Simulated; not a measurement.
`C=C[SiH2][SiH](F)F` + `BN` → `BN[SiH](F)F` + `C=C[SiH3]`  (cleavage of the Si–Si bond)

Calculated with an electronic-structure code (gas phase, PBE0-D4/def2-TZVP geometries, no zero-point term in ΔE). CBS: MP2 limit from def2 TZ/QZ plus the TZ coupled-cluster correction, frozen cores. This one scheme is used for every species. Functionals use def2-TZVPP. B3LYP here is the variant with VWN-RPA as its local correlation; programs differ in this. Each species was taken in one conformer, which may not be the lowest.

```json
{"level": "r2SCAN-D4", "ΔE (kcal/mol)": "-16.9", "difference from CCSD(T)/CBS": "1.9"}
{"level": "B2PLYP", "ΔE (kcal/mol)": "-18.6", "difference from CCSD(T)/CBS": "0.2"}
{"level": "r2SCAN", "ΔE (kcal/mol)": "-17.0", "difference from CCSD(T)/CBS": "1.8"}
{"level": "PBE0", "ΔE (kcal/mol)": "-15.0", "difference from CCSD(T)/CBS": "3.8"}
{"level": "B3LYP", "ΔE (kcal/mol)": "-17.1", "difference from CCSD(T)/CBS": "1.7"}
{"level": "MP2/def2-TZVPP", "ΔE (kcal/mol)": "-20.5", "difference from CCSD(T)/CBS": "-1.7"}
{"level": "CCSD/def2-TZVPP", "ΔE (kcal/mol)": "-19.7", "difference from CCSD(T)/CBS": "-0.9"}
{"level": "HF/CBS(def2)", "ΔE (kcal/mol)": "-23.3", "difference from CCSD(T)/CBS": "-4.5"}
{"level": "MP2/CBS(def2)", "ΔE (kcal/mol)": "-20.1", "difference from CCSD(T)/CBS": "-1.3"}
{"level": "CCSD/CBS(def2)", "ΔE (kcal/mol)": "-19.4", "difference from CCSD(T)/CBS": "-0.6"}
{"level": "CCSD(T)/CBS", "ΔE (kcal/mol)": "-18.8", "difference from CCSD(T)/CBS": "0"}
```

Largest T1 diagnostic among the species: 0.013.

From PBE to PBE0 (25 % exact exchange), in def2-TZVPP and without D4, ΔE moves by −2.4 kcal/mol. In def2-TZVPP, CCSD(T) changes the Hartree–Fock value by +3.9 kcal/mol (the triples alone add +0.6 kcal/mol) and MP2 changes it by +2.5 kcal/mol.

CCSD(T)/CBS has its own doubt, a few kJ/mol and more with outer-core shells, so smaller differences from it don't rank the levels.

Wall-clock times of runs on species here (6 to 12 atoms): PBE0-D4/def2-TZVPP single point (4 runs), 0.65 to 2.9 s each on 2 threads, plus one NVIDIA H100 GPU for one of the runs; PBE0-D4/def2-TZVP vibrational analysis (3 runs), 9 s to 2.2 min each on 2 threads. They ran on AMD EPYC 7R13 or Intel Xeon Platinum 8488C (where recorded). Some hosts and some GPUs were shared, and the program was a development build.
